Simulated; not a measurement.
`S=C[CH2][GeH3]` + `C[SiH2]O` → `C[SiH2][O][GeH3]` + `CC=S`  (ligand exchange at a Ge–C bond)

Computed with an electronic-structure code on PBE0-D4/def2-TZVP structures; ΔE is electronic, products minus reactants. CBS: MP2 limit from def2 TZ/QZ plus the TZ coupled-cluster correction, frozen cores. This one scheme is used for every species. Functionals use def2-TZVPP. B3LYP here is the variant with VWN-RPA as its local correlation; programs differ in this. HSE06 is defined as in plane-wave codes. For Ge outer-core shells are correlated without core-valence functions, which leaves a few kJ/mol of doubt a bond. Scalar relativity is left out up to krypton. Each species was taken in one conformer, which may not be the lowest.

| level | ΔE (kJ/mol) | difference from CCSD(T)/CBS |
| --- | --- | --- |
| LDA (SPW92) | -29.5 | 12.8 |
| PBE-D4 | -34.3 | 8.0 |
| revPBE-D4 | -34.4 | 7.9 |
| r2SCAN-D4 | -42.4 | -0.1 |
| PBE0-D4 | -38.1 | 4.2 |
| B3LYP-D4 | -46.6 | -4.3 |
| r2SCANh-D4 | -42.8 | -0.5 |
| r2SCAN0-D4 | -43.4 | -1.1 |
| HSE06-D4 | -37.9 | 4.4 |
| BHLYP-D4 | -53.5 | -11.2 |
| CAM-B3LYP-D4 | -51.0 | -8.7 |
| ωB97X-V | -48.9 | -6.6 |
| ωB97M-V | -45.2 | -2.9 |
| B2PLYP | -48.6 | -6.3 |
| PBE-QIDH | -42.8 | -0.5 |
| PBE | -35.6 | 6.7 |
| revPBE | -37.6 | 4.7 |
| BLYP | -46.8 | -4.5 |
| r2SCAN | -42.6 | -0.3 |
| PBE0 | -39.2 | 3.1 |
| B3LYP | -48.8 | -6.5 |
| r2SCANh | -43.0 | -0.7 |
| r2SCAN0 | -43.7 | -1.4 |
| HSE06 | -38.9 | 3.4 |
| BHLYP | -55.0 | -12.7 |
| CAM-B3LYP | -52.2 | -9.9 |
| LC-ωPBE | -46.0 | -3.7 |
| RPA@PBE/def2-TZVPP | -47.6 | -5.3 |
| MP2/def2-SVP | -55.6 | -13.3 |
| CCSD/def2-SVP | -61.1 | -18.8 |
| CCSD(T)/def2-SVP | -59.1 | -16.8 |
| HF/def2-TZVPP | -68.8 | -26.5 |
| MP2/def2-TZVPP | -41.7 | 0.6 |
| SCS-MP2/def2-TZVPP | -50.0 | -7.7 |
| CCSD/def2-TZVPP | -48.8 | -6.5 |
| CCSD(T)/def2-TZVPP | -45.9 | -3.6 |
| HF/def2-QZVPP | -70.7 | -28.4 |
| SCS-MP2/def2-QZVPP | -48.9 | -6.6 |
| MP2/CBS(def2) | -38.1 | 4.2 |
| CCSD/CBS(def2) | -45.3 | -3.0 |
| CCSD(T)/CBS | -42.3 | 0 |

Largest T1 diagnostic among the species: 0.016.

At CCSD(T), def2-SVP lies −16.8 kJ/mol from the extrapolated value and def2-TZVPP −3.6 kJ/mol. From PBE to PBE0 (25 % exact exchange), in def2-TZVPP and without D4, ΔE moves by −3.6 kJ/mol. Leaving LDA and LC-ωPBE aside and taking each functional with its dispersion term where it has one, the values spread over 19.2 kJ/mol, from BHLYP-D4 to PBE-D4. LDA lies +6.1 kJ/mol from PBE without D4.

CCSD(T)/CBS has its own doubt, a few kJ/mol and more with outer-core shells, so smaller differences from it don't rank the levels.

Wall times of runs on species here (7 to 12 atoms): revPBE-D4/def2-TZVPP single point (4 runs), 0.8 to 3.1 s each on 2 to 4 threads; BHLYP-D4/def2-TZVPP single point (4 runs), 1 to 6.5 s each on 2 to 4 threads; r2SCANh-D4/def2-TZVPP single point (4 runs), 1.9 to 8.5 s each on 2 to 4 threads; B97M-V/def2-TZVPP single point (4 runs), 3.5 to 19 s each on 2 to 4 threads; CCSD(T)/def2-QZVPP single point, 12 s on one NVIDIA H100 GPU, with 2 threads; CCSD(T)/def2-TZVPP single point (4 runs), 10 s to 4 min each on 2 to 4 threads. They ran on various Arm Neoverse processors (where recorded). Some hosts and some GPUs were shared, so the times are rough. The program was a development build.
